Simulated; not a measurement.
B II, configuration 2s2 2p2 (not the ground configuration).

Method: non-relativistic Kohn-Sham, BLYP, spin-polarised, spherical densities, point nucleus; open shells are filled with parallel spins first; computed with a radial shooting solver on a logarithmic mesh with Libxc functionals.

Energy parts (Ry):
total: -17.05404
kinetic: 16.96786
electron-nucleus: -41.17951
Hartree: 10.79677
exchange-correlation: -3.63916

Orbitals (lengths in bohr, moments of r in powers of bohr; r(max) is where P^2 peaks):
orbital	occ.	eigenvalue (Ry)	r(max)	<r^4>	<r^2>
2s up	1	-2.04907	1.151	10.45	2.397
2s down	1	-1.82974	1.179	12.66	2.615
2p up	2	-1.71672	0.9186	8.201	1.948
2p down	0	-1.43069	0.9691	11.68	2.290

The highest occupied level is 2p up at -23.357 eV. The density falls to 0.001 e/bohr^3 at r = 3.13 bohr. The spin density at the nucleus is 0.4753 e/bohr^3 (2s 0.4753), a Fermi contact field of 24.9 T. Virial ratio -V/T = 2.00508.

The run behind this took 0.04 s of wall time on one thread (processor not recorded).
